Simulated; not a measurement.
No65+, 37 electrons, occupied as [Kr] 4d1. Calculated with a radial shooting solver on a logarithmic mesh with Libxc functionals: Dirac Kohn-Sham, exchange-only PBE, spin-unpolarised, spherical densities, finite nucleus; open shells fill j = l - 1/2 first; Fermi nuclear charge, rms radius 5.9 fm (estimated from 0.836 A^(1/3) + 0.57 fm). Some entries of the table are withheld. Estimate them.

orbital,occ.,eigenvalue (eV),<r> (bohr)
1s1/2,2,-153508.0,0.01162
2s1/2,2,-33097.81,0.04780
2p1/2,2,-32220.82,0.03801
2p3/2,4,-25723.52,0.04966
3s1/2,2,-11434.67,0.1238
3p1/2,2,-11036.94,0.1153
3p3/2,4,-9449.346,0.1349
3d3/2,4,-8847.501,0.1154
3d5/2,6,-8543.164,0.1210
4s1/2,2,-5450.910,0.2484
4p1/2,2,-5270.613,0.2428
4p3/2,4,-4727.909,0.2713
4d3/2,1,(1),(2)
4d5/2,0,(3),(4)

Answer. 
(1) 4d3/2 eigenvalue (eV): -4461.083
(2) 4d3/2 <r> (bohr): 0.2575
(3) 4d5/2 eigenvalue (eV): -4355.170
(4) 4d5/2 <r> (bohr): 0.2650

Time and hardware: the run behind this took 0.1 s of wall time on one thread (processor not recorded).
